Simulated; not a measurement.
Excited configurations of Es I: one electron is placed in a higher orbital outside [Rn] 5f11 7s1. The ground configuration is [Rn] 5f11 7s2. All-electron calculation, Dirac Kohn-Sham, PBEsol, spin-unpolarised, spherical densities, finite nucleus; open shells are shared between the two j in proportion to 2j + 1; Fermi nuclear charge, rms radius 5.85 fm (estimated from 0.836 A^(1/3) + 0.57 fm). Program: a radial shooting solver on a logarithmic mesh with Libxc functionals. Excitation = E - E(ground); binding = E(ion) - E, where the ion is the core of charge +1; n* = 1/sqrt(2 binding) in atomic units, and the quantum defect is n - n*.

outer orbital,excitation (eV),binding (eV),n*,quantum defect
6d,3.342,3.353,2.014,3.986
6f,5.784,0.911,3.864,2.136
7p,3.278,3.417,1.995,5.005
7d,5.285,1.411,3.106,3.894
7f,6.063,0.632,4.639,2.361

The Delta-SCF ionisation energy is 6.695 eV (NIST Atomic Spectra Database: 6.368 eV, measured). Self-interaction in the functional shifts the binding energies and quantum defects, so they are the method's values and not measured ones. Spin polarisation and multiplet splitting are left out, so open shells lie too high by an amount that depends on their filling. Sharing an open shell by 2j + 1 raises it above the true ground level by a part of the spin-orbit splitting, which enters the differences from NIST.

Beside tabulated values, note that spin-unpolarised runs miss the spin-polarisation part of the exchange energy of open shells.

Cost: 7 timed runs behind this needed 0.19 to 0.26 s of wall time each (median 0.22 s), on one thread (processor not recorded).
